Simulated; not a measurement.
`[Cl][GeH3]` + `C1=CN1` → `[GeH3][N]1C=C1` + HCl  (ligand exchange at a Ge–Cl bond)

Calculated with an electronic-structure code (gas phase, PBE0-D4/def2-TZVP geometries, no zero-point term in ΔE). CCSD(T)/CBS adds triple-zeta CCSD(T) − MP2 to the extrapolated MP2 energy (def2 sets, frozen cores). This one scheme is used for every species. Functionals use def2-TZVPP. HSE06 is defined as in plane-wave codes. For Ge outer-core shells are correlated without core-valence functions, which leaves a few kJ/mol of doubt a bond. Scalar relativity is left out up to krypton.

Is it downhill or uphill in electronic energy at CCSD(T)/CBS, and by how much? (An estimate is asked.)

The program gave: Uphill: ΔE = +82.2 kJ/mol.

What do these levels give: HSE06-D4, PBE-QIDH, revPBE, HSE06, CAM-B3LYP, HF/def2-TZVPP? (An estimate is asked.)

Computed: HSE06-D4 89.5, PBE-QIDH 89.9, revPBE 89.2, HSE06 92.6, CAM-B3LYP 90.3, HF/def2-TZVPP 106.3 kJ/mol.

Largest T1 diagnostic among the species: 0.013.

Leaving LDA and LC-ωPBE aside and taking each functional with its dispersion term where it has one, the values, not all of them listed here, spread over 13.6 kJ/mol, from BLYP-D4 to BHLYP-D4. LDA lies −8.8 kJ/mol from PBE without D4. From PBE to PBE0 (25 % exact exchange), in def2-TZVPP and without D4, ΔE moves by +6.1 kJ/mol. In def2-TZVPP, CCSD(T) changes the Hartree–Fock value by −24.6 kJ/mol (the triples alone add −3.9 kJ/mol) and MP2 changes it by −26.5 kJ/mol.

Wall-clock times of runs on species here (2 to 9 atoms): BLYP-D4/def2-TZVPP single point (4 runs), 0.2 to 2.3 s each; BHLYP-D4/def2-TZVPP single point (4 runs), 0.25 to 3.4 s each; PBE0-D4/def2-TZVP relaxation (4 runs), 0.65 to 22 s each; PBE0-D4/def2-TZVP vibrational analysis (4 runs), 1.5 s to 2.4 min each. They ran on 2 threads of Arm Neoverse V2 (where recorded). Some hosts were shared, and the program was a development build.
